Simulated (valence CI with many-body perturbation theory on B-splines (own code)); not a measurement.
**E1 transitions of Cn⁹⁸⁺**

Level of theory: valence CI with perturbative core correlation (CI+MBPT): four valence electrons over a frozen Dirac-Fock core [Ne], radial functions for each j: 11 s, 11 p, 10 d, 8 f, 5 g, 2 h, with the one-electron correlation potential Σ1, the two-electron term Σ2, the three-electron term Σ3, Breit, model QED; selected CI, second order for the rest, scaled by the run's own slope (own B-spline code, finite nucleus).

The last digits are not significant, and no measured levels were compared; by estimate large intervals hold to a few tenths of a per cent, small ones and those within an open d or f shell to about a per cent. Among the levels kept, up to 890 cm⁻¹ of a level comes from second order outside the variational space, and about a tenth of that is noise between levels of different J, which matters for small intervals. The start configuration was taken from a lighter ion of the sequence.

Lines 151 to 200 of 546 in falling wavelength, among levels below 771.91 Ry, chosen from the strongest by gf and those to the six lowest levels. Wavelengths and rates use the calculated energies. Electric multipoles are in the length gauge, E1 and E2 with the static RPA response of the core. Weak lines are less certain than strong ones. Lines between different terms over intervals too small for the method are left out, as are lines whose strength nearly cancels. The highest levels of a list are the least certain.

Levels are named by their leading jj configuration (3d3/2^4 stands for four electrons in 3d with j = 3/2), which in mixed levels can hold well under half, so a name can repeat and another be missing. Letters in brackets count levels of one name in rising energy.

```tsv
λ vac (Å)	Upper	Lower	A (s⁻¹)	S (a.u.) with core polarisation	S without
9.284	(3s^2 3p1/2 4d3/2) J=1	(3s^2 3p1/2 4p1/2) J=0	1.94e+13	2.30e-02	2.31e-02
9.187	(3s^2 3p1/2 4p3/2) J=1	(3s^2 3p1/2 4s) J=1	1.13e+13	1.29e-02	1.30e-02
9.181	(3s^2 3p1/2 4p3/2) J=2	(3s^2 3p1/2 4s) J=1	3.21e+13	6.14e-02	6.15e-02
9.163	(3s^2 3p1/2 4p3/2) J=1	(3s^2 3p1/2 4s) J=0	2.21e+13	2.52e-02	2.53e-02
9.073	(3s^2 3p1/2 4d3/2) J=2	(3s^2 3p1/2 4p1/2) J=1	3.07e+13	5.66e-02	5.68e-02
9.032	(3s^2 3p1/2 4d3/2) J=1	(3s^2 3p1/2 4p1/2) J=1	1.08e+13	1.18e-02	1.18e-02
4.694	(3s^2 3p3/2^2) J=2	(3s^2 3p1/2 3d3/2) J=2	2.20e+10	5.61e-06	5.67e-06
4.682	(3s^2 3p3/2^2) J=2	(3s 3p1/2^2 3p3/2) J=1	1.98e+11	5.03e-05	5.07e-05
4.622	(3s^2 3p3/2^2) J=0	(3s 3p1/2^2 3p3/2) J=1	1.92e+11	9.37e-06	9.46e-06
4.620	(3s^2 3p3/2^2) J=2	(3s 3p1/2^2 3p3/2) J=2	7.02e+10	1.71e-05	1.72e-05
3.835	(3s 3p3/2 3d3/2^2) J=3 [a]	(3s^2 3d3/2^2) J=2	9.05e+12	1.76e-03	1.78e-03
3.815	(3s 3p3/2^2 3d5/2) J=4 [a]	(3s^2 3p3/2 3d5/2) J=3	2.17e+13	5.36e-03	5.41e-03
3.811	(3p1/2 3p3/2 3d3/2^2) J=3 [a]	(3s 3p1/2 3d3/2^2) J=2 [b]	8.45e+12	1.62e-03	1.63e-03
3.791	(3s 3p3/2^2 3d5/2) J=0	(3s^2 3p3/2 3d5/2) J=1	4.78e+13	1.28e-03	1.30e-03
3.791	(3s 3p3/2^2 3d3/2) J=3 [a]	(3s^2 3p3/2 3d3/2) J=2	3.26e+13	6.13e-03	6.19e-03
3.787	(3s 3p1/2 3p3/2 3d3/2) J=2 [a]	(3s^2 3p1/2 3d3/2) J=2	3.14e+12	4.21e-04	4.24e-04
3.780	(3s 3p1/2 3p3/2^2) J=2 [a]	(3s^2 3p1/2 3p3/2) J=2	3.16e+11	4.22e-05	4.27e-05
3.779	(3s 3p1/2 3p3/2 3d3/2) J=2 [a]	(3s 3p1/2^2 3p3/2) J=1	2.42e+12	3.22e-04	3.24e-04
3.777	(3s 3p3/2 3d3/2^2) J=2 [a]	(3s 3p1/2 3p3/2 3d3/2) J=1 [d]	2.97e+13	3.95e-03	3.99e-03
3.777	(3s 3p1/2 3p3/2 3d5/2) J=2 [a]	(3s^2 3p1/2 3d5/2) J=2	1.71e+13	2.27e-03	2.29e-03
3.773	(3s 3p1/2 3p3/2 3d3/2) J=1 [a]	(3s^2 3p1/2 3d3/2) J=2	1.79e+12	1.43e-04	1.44e-04
3.772	(3s 3p3/2^2 3d3/2) J=2 [b]	(3s^2 3p3/2 3d3/2) J=1	2.89e+13	3.83e-03	3.87e-03
3.769	(3s 3p1/2 3p3/2 3d3/2) J=0	(3s 3p1/2^2 3p3/2) J=1	1.12e+12	2.96e-05	2.98e-05
3.766	(3s 3p1/2 3p3/2^2) J=2 [a]	(3s^2 3p1/2 3p3/2) J=1	3.03e+13	4.00e-03	4.03e-03
3.766	(3s 3p3/2^2 3d5/2) J=5	(3s^2 3p3/2 3d5/2) J=4	4.47e+13	1.30e-02	1.31e-02
3.763	(3s 3p1/2 3p3/2 3d3/2) J=2 [c]	(3s^2 3p1/2 3d3/2) J=1	1.83e+13	2.41e-03	2.44e-03
3.762	(3s 3p1/2 3p3/2 3d3/2) J=3 [a]	(3s^2 3p1/2 3d3/2) J=2	2.25e+12	4.15e-04	4.19e-04
3.758	(3s 3p3/2^2 3d5/2) J=4 [a]	(3s^2 3p3/2 3d5/2) J=4	3.13e+13	7.38e-03	7.45e-03
3.757	(3p1/2 3p3/2^2 3d3/2) J=1 [a]	(3s 3p1/2 3p3/2 3d3/2) J=1 [b]	5.55e+13	4.36e-03	4.40e-03
3.756	(3p1/2 3p3/2^2 3d3/2) J=3	(3s 3p1/2 3p3/2 3d3/2) J=2 [c]	9.83e+12	1.80e-03	1.82e-03
3.756	(3s 3p3/2 3d3/2^2) J=3 [a]	(3s 3p1/2 3p3/2 3d3/2) J=2 [d]	6.33e+13	1.16e-02	1.17e-02
3.754	(3p1/2 3p3/2^2 3d3/2) J=0	(3s 3p1/2 3p3/2 3d3/2) J=1 [c]	9.92e+13	2.59e-03	2.62e-03
3.754	(3s 3p3/2^2 3d3/2) J=4	(3s^2 3p3/2 3d3/2) J=3	7.72e+13	1.81e-02	1.83e-02
3.746	(3s 3p1/2 3p3/2 3d5/2) J=3 [b]	(3s^2 3p1/2 3d5/2) J=3	1.59e+13	2.88e-03	2.91e-03
3.743	(3s 3p3/2^2 3d3/2) J=1 [a]	(3s 3p1/2 3p3/2^2) J=1 [b]	5.85e+13	4.54e-03	4.59e-03
3.742	(3p1/2 3p3/2^2 3d3/2) J=3	(3s 3p1/2 3p3/2 3d3/2) J=3 [c]	8.22e+12	1.49e-03	1.50e-03
3.742	(3p1/2 3p3/2^2 3d3/2) J=4	(3s 3p1/2 3p3/2 3d3/2) J=3 [c]	1.31e+13	3.04e-03	3.07e-03
3.742	(3s 3p1/2 3p3/2^2) J=3	(3s^2 3p1/2 3p3/2) J=2	2.14e+13	3.87e-03	3.91e-03
3.741	(3p1/2 3p3/2 3d3/2^2) J=2 [b]	(3s 3p1/2 3d3/2^2) J=1 [b]	4.32e+13	5.58e-03	5.64e-03
3.739	(3s 3p1/2 3p3/2 3d3/2) J=2 [a]	(3s 3p1/2^2 3p3/2) J=2	2.33e+11	3.00e-05	3.00e-05
3.736	(3s 3p1/2 3p3/2 3d5/2) J=4 [b]	(3s^2 3p1/2 3d5/2) J=3	1.02e+13	2.37e-03	2.39e-03
3.735	(3p1/2 3p3/2^2 3d3/2) J=2 [a]	(3s 3p1/2 3p3/2 3d3/2) J=2 [b]	3.94e+13	5.07e-03	5.11e-03
3.732	(3p1/2 3p3/2 3d3/2^2) J=3 [a]	(3p1/2^2 3p3/2 3d3/2) J=3	1.24e+13	2.23e-03	2.25e-03
3.731	(3p1/2 3p3/2^2 3d3/2) J=1 [b]	(3s^2 3d3/2^2) J=0 [a]	6.36e+13	4.89e-03	4.94e-03
3.728	(3p1/2 3p3/2 3d3/2^2) J=4	(3p1/2^2 3p3/2 3d3/2) J=3	1.30e+14	2.98e-02	3.01e-02
3.728	(3s 3p1/2 3p3/2 3d5/2) J=2 [b]	(3s^2 3p1/2 3d5/2) J=3	2.00e+13	2.56e-03	2.59e-03
3.728	(3s 3p3/2 3d3/2^2) J=2 [a]	(3s 3p1/2 3p3/2 3d3/2) J=2 [c]	1.12e+13	1.43e-03	1.45e-03
3.728	(3p1/2 3p3/2 3d3/2^2) J=2 [a]	(3p1/2^2 3p3/2 3d3/2) J=1	1.01e+13	1.29e-03	1.31e-03
3.727	(3s 3p3/2^2 3d3/2) J=1 [c]	(3s^2 3p3/2 3d3/2) J=2	6.25e+13	4.79e-03	4.84e-03
3.727	(3p1/2 3p3/2^2 3d3/2) J=4	(3s 3p1/2 3p3/2 3d3/2) J=3 [b]	1.38e+14	3.18e-02	3.22e-02
```

Timing: the run behind this took 2.2 min of wall time on one thread of Arm Neoverse V2. The host was shared with other jobs, which can slow a run.
